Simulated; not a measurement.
A set of 12 reactions (substitution), with CCSD(T)/CBS values in kJ/mol:

```json
{"reaction": "`FC[TeH]` + `BN` → `BNC[TeH]` + H–F", "ΔE": "-35.2"}
{"reaction": "`C[CH2][In]([F])[CH2]C` + `[CH3][SbH][OH]` → `CC[O][SbH][CH3]` + `C[CH2][InH][F]`", "ΔE": "62.3"}
{"reaction": "`O=C(O)c1ccccc1Br` + H₂Se → `O=C(O)[SeH]` + `Brc1ccccc1`", "ΔE": "-1.1"}
{"reaction": "`C[SiH](C)[SnH3]` + `CB(O)Br` → `COB(C)Br` + `C[SiH2][SnH3]`", "ΔE": "94.9"}
{"reaction": "`CC[SiH2]C` + `Sc1ccccc1` → `CCSc1ccccc1` + `C[SiH3]`", "ΔE": "28.7"}
{"reaction": "`FCC(F)(F)C(F)(F)F` + `CC(O)F` → `CC(F)OCF` + `FC(F)C(F)(F)F`", "ΔE": "12.4"}
{"reaction": "`CB[SiH](F)F` + `NBCBr` → `CNBCBr` + `B[SiH](F)F`", "ΔE": "95.7"}
{"reaction": "`C#C[CH](Cl)[SnH3]` + H–F → `C#C[CH](F)[SnH3]` + HCl", "ΔE": "40.1"}
{"reaction": "`[CH3][AlH][O]C[SiH3]` + `[SH][GaH2]` → `[SiH3]C[S][GaH2]` + `[CH3][AlH][OH]`", "ΔE": "-59.9"}
{"reaction": "`FC(F)(Br)Br` + HCl → `FC(F)(Cl)Br` + HBr", "ΔE": "-0.1"}
{"reaction": "`CCSC=S` + `O=CO` → `O=COC=S` + `CCS`", "ΔE": "53.2"}
{"reaction": "`O[SiH2]C[SiH](O)F` + H₂S → `O[SiH](F)CS` + `O[SiH3]`", "ΔE": "89.0"}
```

Gas-phase electronic energies from the program, PBE0-D4/def2-TZVP geometries. CBS: MP2 limit from def2 TZ/QZ plus the TZ coupled-cluster correction, frozen cores. This one scheme is used for every species. Functionals use def2-TZVPP. B3LYP here is the variant with VWN-RPA as its local correlation; programs differ in this. Elements past krypton have def2 core potentials. For Br, Ga, In, Sb, Se, Sn, Te outer-core shells are correlated without core-valence functions, which leaves a few kJ/mol of doubt a bond. Scalar relativity is left out up to krypton. One conformer a species, not always the lowest.

(1) Give the mean, mean absolute and largest difference (level minus CCSD(T)/CBS, kJ/mol) for: r2SCAN-D4, ωB97M-V, PBE, PBE0, B3LYP, HF/def2-TZVPP, MP2/def2-TZVPP, SCS-MP2/def2-TZVPP, CCSD/def2-TZVPP, HF/def2-QZVPP, MP2/def2-QZVPP, SCS-MP2/def2-QZVPP, MP2/CBS(def2), CCSD/CBS(def2). (Estimate.)

The largest T1 diagnostic in the set is 0.018, for `O=COC=S` (customary mark 0.02).

CCSD(T)/CBS is a level of theory with its own doubt, and the functionals carry their triple-zeta basis error, so these figures describe this set and don't rank the functionals.

Results:

(1) The program gave:
```
             level  mean  mean absolute  largest
         r2SCAN-D4   0.8            6.1    -15.4
           ωB97M-V  -0.1            5.4     14.2
               PBE  -0.4            7.8     17.3
              PBE0  -0.1            6.0    -13.1
             B3LYP  -2.0           10.1     23.2
     HF/def2-TZVPP  -5.8           15.2     26.0
    MP2/def2-TZVPP   0.7            3.6      7.8
SCS-MP2/def2-TZVPP  -1.9            3.0     -6.2
   CCSD/def2-TZVPP  -1.6            4.7     -9.9
     HF/def2-QZVPP  -5.9           15.3     26.1
    MP2/def2-QZVPP   1.4            5.0     11.9
SCS-MP2/def2-QZVPP  -1.1            2.1     -4.3
     MP2/CBS(def2)   2.0            6.2     14.6
    CCSD/CBS(def2)  -0.2            1.7     -3.5
```

Wall times of runs on species here (2 to 19 atoms): PBE0-D4/def2-TZVPP single point (46 runs), 0.15 to 11 s each on 2 to 4 threads, plus one NVIDIA H100 GPU for 9 of the runs; B97M-V/def2-TZVPP single point (35 runs), 0.45 to 19 s each on 2 to 4 threads, plus one NVIDIA H100 GPU for 6 of the runs; CCSD(T)/def2-QZVPP single point (7 runs), 0.75 s to 8 min each on 2 threads; MP2/def2-QZVPP single point (38 runs), 3.3 to 53 s each on 2 to 4 threads, plus one NVIDIA H100 GPU for 10 of the runs; PBE0-D4/def2-TZVP relaxation (46 runs), 0.6 s to 1.7 min each on 2 to 4 threads, plus one NVIDIA H100 GPU for 10 of the runs; PBE0-D4/def2-TZVP vibrational analysis (33 runs), 1.2 s to 5.1 min each on 2 to 4 threads, plus one NVIDIA H100 GPU for 5 of the runs. They ran on various AMD EPYC, Arm Neoverse and Intel Xeon processors (where recorded). Some hosts and some GPUs were shared with other jobs. The program was a development build.
